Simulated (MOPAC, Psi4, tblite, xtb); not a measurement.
Intermolecular potential of F2 ··· ClF (SMILES FF and FCl), singlet. Monomers: optimised at B3LYP-D3(BJ) (def2-TZVP), held rigid. Orientation: a random orientation, not optimised. The monomers approach along the line of their centres of mass (distance R); nothing else relaxes.

Geometry at R = 3.22 Å (first 2 atoms: monomer A):
```
4

F      0.6982     0.0000     0.0000
F     -0.6982     0.0000     0.0000
F      0.3508    -2.2593    -2.3288
Cl    -0.5418    -1.1205    -3.1027
```

- PM3, restricted, heats of formation (MOPAC)
- GFN2-xTB (tblite)
- GFN1-xTB (xtb)
- CCSD(T)/aug-cc-pVDZ = Psi4 1.11 with DF-CCSD(T)/aug-cc-pVDZ, frozen core, counterpoise-corrected

Interaction energies in kcal/mol; the last columns give the difference from CCSD(T):

```
R / Å    PM3  GFN2-xTB  GFN1-xTB  CCSD(T)/aug-cc-pVDZ  PM3 − CCSD(T)/aug-cc-pVDZ  GFN2-xTB − CCSD(T)/aug-cc-pVDZ  GFN1-xTB − CCSD(T)/aug-cc-pVDZ
-----  -----  --------  --------  -------------------  -------------------------  ------------------------------  ------------------------------
2.60   -1.73      2.04      1.87                 4.37                      -6.10                           -2.33                           -2.50
2.85   -1.11      0.33      0.35                 1.26                      -2.37                           -0.93                           -0.91
2.98   -0.30     -0.02      0.06                 0.54                      -0.84                           -0.57                           -0.48
3.22    0.47     -0.29     -0.14                -0.05                       0.52                           -0.24                           -0.09
3.42    0.48     -0.33     -0.18                -0.20                       0.68                           -0.13                            0.02
3.59    0.35     -0.31     -0.18                -0.23                       0.58                           -0.09                            0.05
3.92    0.13     -0.25     -0.15                -0.19                       0.32                           -0.06                            0.03
4.19    0.04     -0.20     -0.13                -0.14                       0.18                           -0.06                            0.02
4.73   -0.02     -0.11     -0.08                -0.07                       0.06                           -0.04                            0.00
5.40   -0.02     -0.05     -0.04                -0.03                       0.02                           -0.02                           -0.01
6.45   -0.01     -0.02     -0.01                -0.01                       0.00                           -0.01                            0.00
7.73    0.00     -0.01      0.00                 0.00                       0.00                            0.00                            0.00
```

PM3 is furthest from CCSD(T)/aug-cc-pVDZ at 2.60 (-6.10 kcal/mol, below); its mean absolute difference over the points is 0.97 kcal/mol.

GFN2-xTB is furthest from CCSD(T)/aug-cc-pVDZ at 2.60 (-2.33 kcal/mol, below); its mean absolute difference over the points is 0.37 kcal/mol.

GFN1-xTB is furthest from CCSD(T)/aug-cc-pVDZ at 2.60 (-2.50 kcal/mol, below); its mean absolute difference over the points is 0.34 kcal/mol.
